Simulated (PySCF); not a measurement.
CBrF$_{2}$, charge +1, singlet, at a GFN2-xTB geometry (a state made from the parent by changing its charge); PySCF with CASSCF(8,7)/cc-pVDZ.

Here is a job for PySCF.
```python
from pyscf import gto, scf, mcscf
import numpy

mol = gto.Mole()
mol.atom = '''
    F    -1.57480410   -0.98439078    0.06968388
    C    -0.84956305    0.04229570    0.00676970
    F    -1.47076806    1.13196515   -0.09687735
    Br    0.92878651   -0.04519839    0.00583209
'''
mol.basis = 'cc-pvdz'
mol.charge = 1
mol.verbose = 4
mol.build()

mf = scf.RHF(mol)
mf.kernel()
mc = mcscf.CASSCF(mf, 7, 8)
mc.fix_spin_(ss=0.0)
mc.kernel()
occ = numpy.linalg.eigvalsh(mc.fcisolver.make_rdm1(mc.ci, mc.ncas, mc.nelecas))[::-1]
ss = mc.fcisolver.spin_square(mc.ci, mc.ncas, mc.nelecas)[0]
print('natural occupations', occ.round(4), ' <S^2>', round(ss, 4))
```

It wrote (shortened):

```
PySCF version 2.14.0

[INPUT] verbose = 4
[INPUT] num. atoms = 4
[INPUT] num. electrons = 58
[INPUT] charge = 1
[INPUT] spin (= nelec alpha-beta = 2S) = 0
[INPUT] symmetry False subgroup None
[INPUT] Mole.unit = angstrom
[INPUT] Symbol           X                Y                Z      unit          X                Y                Z       unit  Magmom
[...]
nuclear repulsion = 252.631215127298
number of shells = 21
number of NR pGTOs = 155
number of NR cGTOs = 69
basis = cc-pvdz
ecp = {}

******** <class 'pyscf.scf.hf.RHF'> ********
method = RHF
initial guess = minao
damping factor = 0
level_shift factor = 0
DIIS = <class 'pyscf.scf.diis.CDIIS'>
diis_start_cycle = 1
diis_space = 8
diis_damp = 0
SCF conv_tol = 1e-09
SCF conv_tol_grad = None
SCF max_cycles = 50
direct_scf = True
direct_scf_tol = 1e-13
Set gradient conv threshold to 3.16228e-05
Initial guess from minao.
init E= -2808.95102332666
[...]
cycle= 1 E= -2808.52687042379  delta_E= 0.424  |g|=    1  |ddm|= 1.91
[...]
cycle= 2 E= -2808.6625944827  delta_E= -0.136  |g|= 0.715  |ddm|= 1.17
[...]
cycle= 3 E= -2808.76804127315  delta_E= -0.105  |g|= 0.0677  |ddm|= 0.461
[...]
cycle= 4 E= -2808.76937651707  delta_E= -0.00134  |g|= 0.0198  |ddm|= 0.0718
[...]
cycle= 5 E= -2808.76958696174  delta_E= -0.00021  |g|= 0.00643  |ddm|= 0.0312
[...]
cycle= 6 E= -2808.76961442761  delta_E= -2.75e-05  |g|= 0.00282  |ddm|= 0.00988
[...]
cycle= 7 E= -2808.76962077975  delta_E= -6.35e-06  |g|= 0.000869  |ddm|= 0.0058
[...]
cycle= 8 E= -2808.76962180578  delta_E= -1.03e-06  |g|= 0.00023  |ddm|= 0.00278
[...]
cycle= 9 E= -2808.76962187507  delta_E= -6.93e-08  |g|= 6.22e-05  |ddm|= 0.000734
[...]
cycle= 10 E= -2808.7696218791  delta_E= -4.03e-09  |g|= 1.55e-05  |ddm|= 0.000171
[...]
cycle= 11 E= -2808.76962187926  delta_E= -1.62e-10  |g|= 3.01e-06  |ddm|= 2.93e-05
[...]
Extra cycle  E= -2808.76962187927  delta_E= -7.73e-12  |g|= 1.39e-06  |ddm|= 3.45e-06
converged SCF energy = -2808.76962187927

******** <class 'pyscf.mcscf.mc1step.CASSCF'> ********
CAS (4e+4e, 7o), ncore = 25, nvir = 37
max_cycle_macro = 50
max_cycle_micro = 4
conv_tol = 1e-07
conv_tol_grad = None
orbital rotation max_stepsize = 0.02
orbital rotation threshold for CI restart = 0.01
augmented hessian ah_max_cycle = 30
augmented hessian ah_conv_tol = 1e-12
augmented hessian ah_linear dependence = 1e-14
augmented hessian ah_level shift = 1e-08
augmented hessian ah_start_tol = 2.5
augmented hessian ah_start_cycle = 3
augmented hessian ah_grad_trust_region = 3
kf_trust_region = 3
kf_interval = 4
ci_response_space = 4
ci_grad_trust_region = 3
with_dep4 0
natorb = False
canonicalization = True
sorting_mo_energy = False
ao2mo_level = 2
internal_rotation = False
******** <class 'pyscf.fci.addons.SpinPenaltyFCISolver'> ********
max. cycles = 50
conv_tol = 1e-08
davidson only = True
linear dependence = 1e-12
level shift = 0.001
max iter space = 12
nroots = 1
pspace_size = 400
spin = None
CASCI E = -2808.79714598626  S^2 = 0.0000000
Set conv_tol_grad to 0.000316228
macro iter   1 ( 21 JK    4 micro), CASSCF E = -2808.81945240237  dE = -2.23064161e-02  S^2 = 0.0000000
               |grad[o]|=0.0455  |grad[c]|=0.0399  |ddm|=0.0263  |maxRot[o]|=0.263
macro iter   2 ( 21 JK    4 micro), CASSCF E = -2808.82518129120  dE = -5.72888882e-03  S^2 = 0.0000000
               |grad[o]|=0.0291  |grad[c]|=0.00961  |ddm|=0.0125  |maxRot[o]|=0.143
macro iter   3 ( 21 JK    4 micro), CASSCF E = -2808.82749497839  dE = -2.31368720e-03  S^2 = 0.0000000
               |grad[o]|=0.0162  |grad[c]|=0.00774  |ddm|=0.00939  |maxRot[o]|=0.0794
macro iter   4 ( 21 JK    4 micro), CASSCF E = -2808.82826734175  dE = -7.72363355e-04  S^2 = 0.0000000
               |grad[o]|=0.00835  |grad[c]|=0.00641  |ddm|=0.00595  |maxRot[o]|=0.127
macro iter   5 ( 12 JK    3 micro), CASSCF E = -2808.82837187584  dE = -1.04534091e-04  S^2 = 0.0000000
               |grad[o]|=0.00449  |grad[c]|=0.00251  |ddm|=0.00154  |maxRot[o]|=0.0803
[...]
               |grad[o]|=0.00246  |grad[c]|=0.00356  |ddm|=0.000562  |maxRot[o]|=0.0699
macro iter  18 (  7 JK    2 micro), CASSCF E = -2808.82986421521  dE = -2.51624286e-04  S^2 = 0.0000000
               |grad[o]|=0.00248  |grad[c]|=0.00375  |ddm|=0.000656  |maxRot[o]|=0.0699
macro iter  19 (  7 JK    2 micro), CASSCF E = -2808.83014689294  dE = -2.82677730e-04  S^2 = 0.0000000
               |grad[o]|=0.00257  |grad[c]|=0.00407  |ddm|=0.00075  |maxRot[o]|=0.0699
macro iter  20 (  7 JK    2 micro), CASSCF E = -2808.83045503750  dE = -3.08144556e-04  S^2 = 0.0000000
               |grad[o]|=0.0027  |grad[c]|=0.00449  |ddm|=0.000841  |maxRot[o]|=0.0699
macro iter  21 (  7 JK    2 micro), CASSCF E = -2808.83077806183  dE = -3.23024333e-04  S^2 = 0.0000000
               |grad[o]|=0.00282  |grad[c]|=0.005  |ddm|=0.000926  |maxRot[o]|=0.0699
macro iter  22 (  7 JK    2 micro), CASSCF E = -2808.83109921339  dE = -3.21151563e-04  S^2 = 0.0000000
               |grad[o]|=0.00289  |grad[c]|=0.00554  |ddm|=0.001  |maxRot[o]|=0.0699
macro iter  23 (  7 JK    2 micro), CASSCF E = -2808.83139517921  dE = -2.95965819e-04  S^2 = 0.0000000
               |grad[o]|=0.00281  |grad[c]|=0.00611  |ddm|=0.00108  |maxRot[o]|=0.0699
macro iter  24 (  7 JK    2 micro), CASSCF E = -2808.83163671721  dE = -2.41537996e-04  S^2 = 0.0000000
               |grad[o]|=0.00254  |grad[c]|=0.00667  |ddm|=0.00119  |maxRot[o]|=0.0699
macro iter  25 (  7 JK    2 micro), CASSCF E = -2808.83179048327  dE = -1.53766065e-04  S^2 = 0.0000000
               |grad[o]|=0.002  |grad[c]|=0.00725  |ddm|=0.00149  |maxRot[o]|=0.0699
macro iter  26 ( 13 JK    4 micro), CASSCF E = -2808.83180793212  dE = -1.74488423e-05  S^2 = 0.0000000
               |grad[o]|=0.00119  |grad[c]|=0.00604  |ddm|=0.00238  |maxRot[o]|=0.0463
macro iter  27 ( 15 JK    4 micro), CASSCF E = -2808.83181049430  dE = -2.56218573e-06  S^2 = 0.0000000
               |grad[o]|=0.00123  |grad[c]|=0.00122  |ddm|=0.000291  |maxRot[o]|=0.0117
macro iter  28 ( 10 JK    4 micro), CASSCF E = -2808.83177981750  dE =  3.06768038e-05  S^2 = 0.0000000
               |grad[o]|=0.00145  |grad[c]|=0.00123  |ddm|=0.000208  |maxRot[o]|=0.0198
macro iter  29 ( 21 JK    4 micro), CASSCF E = -2808.83178155121  dE = -1.73370745e-06  S^2 = 0.0000000
               |grad[o]|=0.00159  |grad[c]|=0.00168  |ddm|=0.00018  |maxRot[o]|=0.00112
macro iter  30 ( 17 JK    4 micro), CASSCF E = -2808.83178149170  dE =  5.95105121e-08  S^2 = 0.0000000
               |grad[o]|=0.00148  |grad[c]|=0.00179  |ddm|=0.000166  |maxRot[o]|=0.000235
macro iter  31 ( 11 JK    3 micro), CASSCF E = -2808.83181700875  dE = -3.55170496e-05  S^2 = 0.0000000
               |grad[o]|=0.0015  |grad[c]|=0.00116  |ddm|=0.000165  |maxRot[o]|=0.0214
macro iter  32 ( 13 JK    4 micro), CASSCF E = -2808.83181612474  dE =  8.84004294e-07  S^2 = 0.0000000
               |grad[o]|=0.000741  |grad[c]|=0.000824  |ddm|=0.000104  |maxRot[o]|=0.00147
macro iter  33 ( 14 JK    3 micro), CASSCF E = -2808.83182755568  dE = -1.14309437e-05  S^2 = 0.0000000
               |grad[o]|=0.000948  |grad[c]|=0.000583  |ddm|=0.000129  |maxRot[o]|=0.0146
macro iter  34 (  3 JK    1 micro), CASSCF E = -2808.83182848513  dE = -9.29441740e-07  S^2 = 0.0000000
               |grad[o]|=0.000228  |grad[c]|=0.000176  |ddm|=3.75e-05  |maxRot[o]|=0.00566
macro iter  35 (  1 JK    1 micro), CASSCF E = -2808.83182848514  dE = -1.13686838e-11  S^2 = 0.0000000
               |grad[o]|=2.21e-05  |grad[c]|=5.29e-06  |ddm|=    0  |maxRot[o]|=    0
1-step CASSCF converged in  35 macro (436 JK 105 micro) steps
CASSCF canonicalization
Density matrix diagonal elements [1.99708638 1.95884998 1.9638633  1.9864244  0.04064552 0.03846241
 0.01466801]
CASSCF energy = -2808.83182848514
CASCI E = -2808.83182848514  E(CI) = -19.2349727470564  S^2 = 0.0000000
natural occupations [1.9971 1.9864 1.9692 1.9594 0.038  0.0352 0.0146]  <S^2> 0.0
```
